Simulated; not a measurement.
The gradient vanishes at this geometry of LiO3 (point group C2v).

```xyz
4

O      0.0491    -0.0852     0.0000
O      1.3941    -0.0751     0.0000
Li    -0.8112     1.4051     0.0000
O     -0.6320    -1.2449     0.0000
```
Charge 0, spin multiplicity 2.

Question: A frequency calculation with B3LYP (VWN5)-D3(BJ)/def2-TZVP, unrestricted follows. What does it show?

Answer: Saddle of order 2, 256i, 152i cm⁻¹. Modes (cm⁻¹): 256i, 152i, 496, 699, 954, 1112. The lowest imaginary mode moves mainly Li3. Stepping along it and relaxing lowers the energy by 19.6 kcal/mol: the atoms rearrange to a network that is planar, 4 bonds (1 Li with 2 neighbours, 1 O with 1 neighbour, 1 O with 2 neighbours, 1 O with 3 neighbours), and the point group is then Cs (first-order saddle, 103i cm⁻¹). Further pushes lead 19.0 kcal/mol lower still, to a minimum (planar, 5 bonds (1 Li with 3 neighbours, 2 O with 2 neighbours, 1 O with 3 neighbours); C2v). The finite-difference Hessian keeps the D3 coordination weights fixed. At the final point <S²> = 0.75. The multiplicity was held at 2; other spin states were not compared, and one may lie lower.
